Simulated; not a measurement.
Question: All-electron calculation, non-relativistic Kohn-Sham, LB94 model potential, spin-unpolarised, spherical densities, point nucleus. Program: a radial shooting solver on a logarithmic mesh with Libxc functionals. Response by self-consistent Sternheimer equations with the Hartree and adiabatic LDA kernel. For heavy and open-shell atoms this level of theory can miss by tens of per cent. Rank Rn2+, Rh+, Cr, Hs, Tc+, O3+, Rf, N2+ (NIST ground configurations) by static dipole polarisability, largest first.

Answer: Rf 117.0, Hs 74.42, Cr 53.11, Tc+ 31.02, Rn2+ 16.59, Rh+ 11.49, N2+ 2.528, O3+ 1.319 bohr^3.

Time and hardware: 8 timed runs behind this took 0.12 to 1.1 s of wall time each (median 0.47 s), on one thread (processor not recorded).
